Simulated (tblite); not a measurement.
A geometry optimisation, step by step.

Compound: C5H4NSSe (charge -1).
SMILES with atom numbers: `[CH2:1]=[N:2][c:3]1[cH:4][cH:5][se:6][c:7]1[S-:8]` (hydrogens: H9, H10 on C1; H11 on C4; H12 on C5)
Bond orders are those of one Lewis drawing.

Computed with GFN2-xTB (tblite), gas phase: L-BFGS steps from a force-field or distance-geometry start until the largest atomic force falls under 0.01 eV/Å. 7 of its 52 geometries are shown.

Step 0: E = -605.2685 eV, largest atomic force 6.027 eV/Å
```
atom  x, y, z in Å  |  force x, y, z in eV/Å
C1     -2.087   -0.964    0.029    1.427  -0.729  -0.444
N2     -0.864   -1.240   -0.240    0.211   1.114   0.856
C3      0.151   -0.173   -0.169   -5.580  -0.856  -2.112
C4      1.309   -0.336    0.454    3.242  -3.568   2.787
C5      2.223    0.638    0.522    0.671   0.880   0.000
Se6     1.531    2.122   -0.410   -0.504   0.197  -0.461
C7     -0.133    1.022   -0.781   -1.270   1.196  -0.863
S8     -1.634    1.455   -1.674    2.647  -0.244   1.258
H9     -2.429    0.031    0.291   -0.224  -0.130   0.097
H10    -2.805   -1.806   -0.025    0.428   0.672  -0.044
H11     1.536   -1.334    0.965   -0.345   1.181  -0.648
H12     3.205    0.583    1.014   -0.702   0.288  -0.425
```

Step 8: E = -606.1061 eV, largest atomic force 0.294 eV/Å
```
atom  x, y, z in Å  |  force x, y, z in eV/Å
C1     -2.067   -0.983    0.029   -0.148  -0.046   0.052
N2     -0.842   -1.242   -0.152   -0.008   0.157   0.022
C3      0.077   -0.218   -0.159   -0.096   0.062  -0.007
C4      1.332   -0.423    0.460   -0.033   0.063   0.043
C5      2.161    0.643    0.486    0.045  -0.168   0.012
Se6     1.480    2.105   -0.466    0.029   0.043  -0.015
C7     -0.133    1.042   -0.722   -0.100  -0.179  -0.025
S8     -1.421    1.560   -1.648    0.043   0.131   0.006
H9     -2.467   -0.001    0.280   -0.020  -0.025  -0.127
H10    -2.775   -1.794   -0.041   -0.088  -0.141   0.002
H11     1.531   -1.358    0.958    0.118  -0.033  -0.008
H12     3.125    0.669    0.948    0.257   0.136   0.044
```

Step 17: E = -606.1472 eV, largest atomic force 0.307 eV/Å
```
atom  x, y, z in Å  |  force x, y, z in eV/Å
C1     -2.109   -1.010    0.012   -0.059   0.037   0.094
N2     -0.861   -1.226   -0.069   -0.085   0.264   0.007
C3      0.056   -0.199   -0.105   -0.012   0.013  -0.070
C4      1.337   -0.412    0.479    0.063  -0.103   0.029
C5      2.201    0.627    0.466   -0.048  -0.090   0.039
Se6     1.514    2.090   -0.464   -0.087   0.247  -0.161
C7     -0.127    1.049   -0.709   -0.002  -0.100   0.173
S8     -1.390    1.635   -1.625   -0.005  -0.031   0.040
H9     -2.587   -0.038    0.153    0.137   0.001  -0.158
H10    -2.790   -1.852   -0.015    0.113  -0.136  -0.018
H11     1.578   -1.358    0.942   -0.069   0.002   0.041
H12     3.178    0.693    0.910    0.053  -0.105  -0.016
```

Step 26: E = -606.1959 eV, largest atomic force 0.214 eV/Å
```
atom  x, y, z in Å  |  force x, y, z in eV/Å
C1     -2.148   -1.022   -0.012    0.124  -0.059  -0.081
N2     -0.887   -1.144    0.077    0.000   0.033   0.017
C3      0.035   -0.144   -0.026    0.020   0.010  -0.024
C4      1.338   -0.398    0.497    0.045  -0.026   0.111
C5      2.233    0.607    0.432    0.017  -0.059  -0.003
Se6     1.560    2.096   -0.477   -0.075   0.176  -0.097
C7     -0.127    1.101   -0.639   -0.001  -0.084   0.001
S8     -1.401    1.686   -1.531   -0.026   0.095   0.039
H9     -2.713   -0.102   -0.159    0.096  -0.067  -0.016
H10    -2.706   -1.949    0.050   -0.149   0.021   0.040
H11     1.574   -1.346    0.959   -0.100  -0.017   0.026
H12     3.243    0.613    0.803    0.049  -0.024  -0.013
```

Step 34: E = -606.2201 eV, largest atomic force 0.147 eV/Å
```
atom  x, y, z in Å  |  force x, y, z in eV/Å
C1     -2.139   -1.060   -0.059    0.005  -0.011   0.023
N2     -0.895   -1.115    0.182    0.143   0.027   0.017
C3      0.019   -0.113    0.027    0.003   0.043  -0.042
C4      1.330   -0.372    0.533   -0.002  -0.101   0.032
C5      2.261    0.591    0.392   -0.054  -0.090   0.018
Se6     1.574    2.097   -0.496    0.018   0.042  -0.056
C7     -0.133    1.125   -0.602   -0.021  -0.005   0.008
S8     -1.425    1.780   -1.414   -0.070   0.025   0.016
H9     -2.694   -0.198   -0.411   -0.023   0.078  -0.068
H10    -2.700   -1.970    0.118   -0.061  -0.029  -0.001
H11     1.509   -1.324    1.007    0.116  -0.002   0.043
H12     3.294    0.560    0.697   -0.055   0.023   0.010
```

Step 42: E = -606.2292 eV, largest atomic force 0.069 eV/Å
```
atom  x, y, z in Å  |  force x, y, z in eV/Å
C1     -2.134   -1.073   -0.092    0.019  -0.006   0.014
N2     -0.912   -1.090    0.250    0.051   0.046   0.007
C3      0.013   -0.105    0.051    0.017   0.028   0.013
C4      1.327   -0.371    0.550    0.019  -0.017   0.008
C5      2.265    0.576    0.359    0.000  -0.043   0.016
Se6     1.588    2.082   -0.535   -0.031  -0.031  -0.023
C7     -0.141    1.134   -0.579    0.004  -0.041   0.024
S8     -1.464    1.840   -1.294   -0.007  -0.028   0.014
H9     -2.657   -0.270   -0.601   -0.003   0.051  -0.030
H10    -2.712   -1.956    0.157   -0.039  -0.023  -0.005
H11     1.528   -1.303    1.060   -0.019   0.027  -0.054
H12     3.301    0.535    0.650   -0.010   0.037   0.016
```

Step 51: E = -606.2310 eV, largest atomic force 0.006 eV/Å
```
atom  x, y, z in Å  |  force x, y, z in eV/Å
C1     -2.132   -1.068   -0.092    0.002   0.001  -0.002
N2     -0.911   -1.093    0.255   -0.001   0.004   0.004
C3      0.016   -0.110    0.053    0.001  -0.001   0.000
C4      1.331   -0.375    0.549    0.001  -0.003   0.002
C5      2.265    0.575    0.359   -0.001   0.000   0.003
Se6     1.583    2.072   -0.550   -0.002   0.000   0.005
C7     -0.143    1.126   -0.577    0.000  -0.003   0.000
S8     -1.473    1.831   -1.281   -0.001  -0.002  -0.003
H9     -2.642   -0.259   -0.607   -0.001   0.001  -0.001
H10    -2.722   -1.946    0.151   -0.001   0.002  -0.001
H11     1.531   -1.308    1.053    0.003  -0.001  -0.002
H12     3.298    0.553    0.663    0.000   0.001  -0.005
```

Q: Summarise the path.

A: The energy falls by 0.9625 eV from step 0 to step 51; nine tenths of that is first reached at step 15. It falls at every step. The largest force goes from 6.027 to 0.006 eV/Å. Among the bonds C7–S8 changes most, from 1.799 to 1.662 Å; the atoms move by 0.402 Å rms after alignment.

What follows is the cost of the whole relaxation. The run took 0.36 s of wall time on one thread of an Arm Neoverse V1, shared host.
